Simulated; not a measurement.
Consider the cleavage of the Al–Si bond: `CB(F)[SiH2][AlH2]` + `O[SiH](O)O` → `O[SiH](O)[O][AlH2]` + `CB(F)[SiH3]`.

Calculated with an electronic-structure code (gas phase, PBE0-D4/def2-TZVP geometries, no zero-point term in ΔE). CCSD(T)/CBS is the MP2 limit (def2-TZVPP, def2-QZVPP) plus CCSD(T) − MP2 in def2-TZVPP, frozen cores. DFT in def2-TZVPP. One conformer a species, not always the lowest.

`CB(F)[SiH2][AlH2]`:

Z-matrix (Å, degrees):
```
C
B 1 1.559
H 1 1.099 2 107.4
H 1 1.093 2 112.8 3 -118.0
H 1 1.092 2 113.1 3 116.5
F 2 1.334 1 118.2 3 94.3
Si 2 2.033 1 124.2 3 -87.3
Al 7 2.454 2 107.6 1 -89.6
H 7 1.491 2 112.1 1 147.5
H 7 1.494 2 109.0 1 27.2
H 8 1.590 7 119.0 2 67.8
H 8 1.588 7 122.0 2 -110.5
```

`O[SiH](O)O`:

```xyz
8

O     0.845   -1.367    0.332
Si   -0.267   -0.214    0.031
O     0.105    0.777   -1.223
O    -0.376    0.772    1.329
H     1.674   -1.092    0.727
H    -1.508   -0.961   -0.248
H     0.123    0.398   -2.103
H    -0.596    1.688    1.154
```

`O[SiH](O)[O][AlH2]`:

```xyz
10

O    -1.803    0.231   -1.220
Si   -1.020   -0.037    0.196
O    -1.187   -1.630    0.514
O     0.524    0.426    0.065
Al    2.195    0.477    0.297
H    -1.552    1.008   -1.720
H    -1.624    0.700    1.322
H    -1.390   -2.199   -0.229
H     3.001    1.516   -0.578
H     2.857   -0.492    1.353
```

`CB(F)[SiH3]`:

Z-matrix (Å, degrees):
```
C
B 1 1.557
H 1 1.096 2 109.9
H 1 1.092 2 113.7 3 122.6
H 1 1.096 2 109.8 3 -114.9
F 2 1.332 1 118.9 3 -123.0
Si 2 2.045 1 124.9 3 57.2
H 7 1.490 2 110.4 1 -122.3
H 7 1.490 2 110.2 1 118.7
H 7 1.489 2 111.8 1 -1.7
```

Q: Is it downhill or uphill in electronic energy at CCSD(T)/CBS, and by how much? (An estimate is asked.)

A: the program gave: Downhill: ΔE = -35.7 kcal/mol.

Q: What do these levels give: PBE0-D4, PBE, r2SCAN, PBE0, HF/def2-TZVPP, SCS-MP2/def2-TZVPP, CCSD/def2-TZVPP, CCSD(T)/def2-TZVPP, MP2/def2-QZVPP, SCS-MP2/def2-QZVPP, HF/CBS(def2), MP2/CBS(def2)? (An estimate is asked.)

A: the program gave: PBE0-D4 -31.1, PBE -29.4, r2SCAN -34.1, PBE0 -31.1, HF/def2-TZVPP -41.3, SCS-MP2/def2-TZVPP -38.8, CCSD/def2-TZVPP -36.6, CCSD(T)/def2-TZVPP -35.7, MP2/def2-QZVPP -37.9, SCS-MP2/def2-QZVPP -38.9, HF/CBS(def2) -42.1, MP2/CBS(def2) -37.6 kcal/mol.

Largest T1 diagnostic among the species: 0.014.

In def2-TZVPP, CCSD(T) changes the Hartree–Fock value by +5.6 kcal/mol (the triples alone add +0.9 kcal/mol) and MP2 changes it by +3.7 kcal/mol. From PBE to PBE0 (25 % exact exchange), in def2-TZVPP and without D4, ΔE moves by −1.7 kcal/mol.

Wall times of runs on species here (8 to 12 atoms): PBE0-D4/def2-TZVPP single point (4 runs), 2.7 to 3.4 s each on 2 to 4 threads; MP2/def2-QZVPP single point (4 runs), 13 to 56 s each on 2 to 4 threads; PBE0-D4/def2-TZVP relaxation (4 runs), 28 s to 2 min each on 2 to 4 threads; PBE0-D4/def2-TZVP vibrational analysis (2 runs), 90 s to 2.4 min each on 2 threads; CCSD(T)/def2-TZVPP single point (4 runs), 58 s to 2.4 min each on 2 to 4 threads. They ran on Arm Neoverse V1 or Arm Neoverse V2 (where recorded). Some hosts were shared, and the program was a development build.
